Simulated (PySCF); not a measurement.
**What settings do to a single point of [Tl(NC)2]−**

The sound run of [Tl(NC)2]− (singlet) uses PySCF 2.14.0, RKS r2SCAN, Tl def2-SVP with ECP60, N def2-SVP, C def2-SVP; non-relativistic Hamiltonian with scalar-relativistic core potentials where named; density fitting; no spin-orbit coupling, grid (50, 194), threshold 1e-8 Eh and 55 cycles, at the relaxed geometry:

```xyz
5

Tl    0.0000    0.0000   -0.6784
N     1.7978    0.0000    0.9209
C     2.9229    0.0000    1.2862
N    -1.7978    0.0000    0.9209
C    -2.9229    0.0000    1.2862
```

There Tl1 has a Mulliken charge of 0.32 e and the dipole about the centre of mass is 8.32 D. Each run below changes one thing and starts from free metal ions and neutral atoms unless it says otherwise; with 55 cycles, smearing, a level shift and second-order steps follow where DIIS fails, and their cycles count. Energy shifts count from the sound run.

Task: One further run converged with energy shift (eV) 20.69, largest force component (eV/Å) 1.94, charge on Tl1 (e) 0.15, dipole about the centre of mass (D) 7.32. Which change was it?
A. start from the bare core Hamiltonian, limit 80 cycles
B. threshold 0.0001
C. grid (10, 14)

Result: C.

Task: And the other changes listed?

Result: 
```
                                               change    outcome  cycles  energy shift (eV)  largest force component (eV/Å)  charge on Tl1 (e)  dipole about the centre of mass (D)
                                     threshold 0.0001  converged       8             0.0005                            0.06               0.32                                 8.31
start from the bare core Hamiltonian, limit 80 cycles  converged      13             0.0000                            0.02               0.32                                 8.32
```

Unsound on purpose, so not properties of the compound: grid (10, 14).

Forces carry noise of the integration grid, about 0.01 to 0.03 eV/Å.

No frequency check is given that shows the relaxed geometry to be a minimum.

Time and hardware: 5 timed runs behind this (inputs of 5 atoms) needed 1.9 to 30 s of wall time each (median 3.4 s), on 2 threads of Arm Neoverse V1. The hosts were shared with other jobs.
